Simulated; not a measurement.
Neutral lutetium, configuration [Xe] 4f14 5d1 6s1 5f1 (not the ground configuration).

Calculated with a radial shooting solver on a logarithmic mesh with Libxc functionals: Dirac Kohn-Sham, PBE, spin-unpolarised, spherical densities, finite nucleus; open shells fill j = l - 1/2 first; Fermi nuclear charge, rms radius 5.37 fm.

Energy parts (Ry):
total: -29157.9420
kinetic: 32491.4582
electron-nucleus: -72477.3532
Hartree: 11431.9169
exchange-correlation: -603.9639

Orbitals (lengths in bohr, moments of r in powers of bohr):
1s1/2: occ. 2; eigenvalue (Ry) -4641.325; <r> 0.01932; small-component weight 7.11e-02
2s1/2: occ. 2; eigenvalue (Ry) -789.9000; <r> 0.08125; small-component weight 1.60e-02
2p1/2: occ. 2; eigenvalue (Ry) -754.0618; <r> 0.06740; small-component weight 1.61e-02
2p3/2: occ. 4; eigenvalue (Ry) -671.9285; <r> 0.07502; small-component weight 1.46e-02
3s1/2: occ. 2; eigenvalue (Ry) -179.2748; <r> 0.2122; small-component weight 5.22e-03
3p1/2: occ. 2; eigenvalue (Ry) -163.3943; <r> 0.2020; small-component weight 5.16e-03
3p3/2: occ. 4; eigenvalue (Ry) -145.8757; <r> 0.2162; small-component weight 4.75e-03
3d3/2: occ. 4; eigenvalue (Ry) -118.8799; <r> 0.1898; small-component weight 4.63e-03
3d5/2: occ. 6; eigenvalue (Ry) -115.0551; <r> 0.1942; small-component weight 4.52e-03
4s1/2: occ. 2; eigenvalue (Ry) -35.96908; <r> 0.4779; small-component weight 1.69e-03
4p1/2: occ. 2; eigenvalue (Ry) -29.49797; <r> 0.4850; small-component weight 1.61e-03
4p3/2: occ. 4; eigenvalue (Ry) -25.51251; <r> 0.5176; small-component weight 1.45e-03
4d3/2: occ. 4; eigenvalue (Ry) -14.86522; <r> 0.5409; small-component weight 1.26e-03
4d5/2: occ. 6; eigenvalue (Ry) -14.13758; <r> 0.5524; small-component weight 1.22e-03
4f5/2: occ. 6; eigenvalue (Ry) -1.12067; <r> 0.7157; small-component weight 7.76e-04
4f7/2: occ. 8; eigenvalue (Ry) -1.00876; <r> 0.7318; small-component weight 7.55e-04
5s1/2: occ. 2; eigenvalue (Ry) -4.82963; <r> 1.173; small-component weight 3.45e-04
5p1/2: occ. 2; eigenvalue (Ry) -3.04346; <r> 1.316; small-component weight 2.72e-04
5p3/2: occ. 4; eigenvalue (Ry) -2.53835; <r> 1.429; small-component weight 2.32e-04
5d3/2: occ. 1; eigenvalue (Ry) -0.46073; <r> 2.461; small-component weight 7.94e-05
5d5/2: occ. 0; eigenvalue (Ry) -0.43203; <r> 2.557; small-component weight 7.33e-05
5f5/2: occ. 1; eigenvalue (Ry) -0.03156; <r> 16.95; small-component weight 9.42e-07
5f7/2: occ. 0; eigenvalue (Ry) -0.03156; <r> 16.95; small-component weight 9.44e-07
6s1/2: occ. 1; eigenvalue (Ry) -0.61716; <r> 3.371; small-component weight 4.21e-05

The highest occupied level is 5f5/2 at -0.429 eV. The configuration is held as typed, so some empty levels lie below it. The electron density at the nucleus is 1.111e+06 e/bohr^3.

Run time: the calculation behind this took 0.23 s on one thread (processor not recorded).
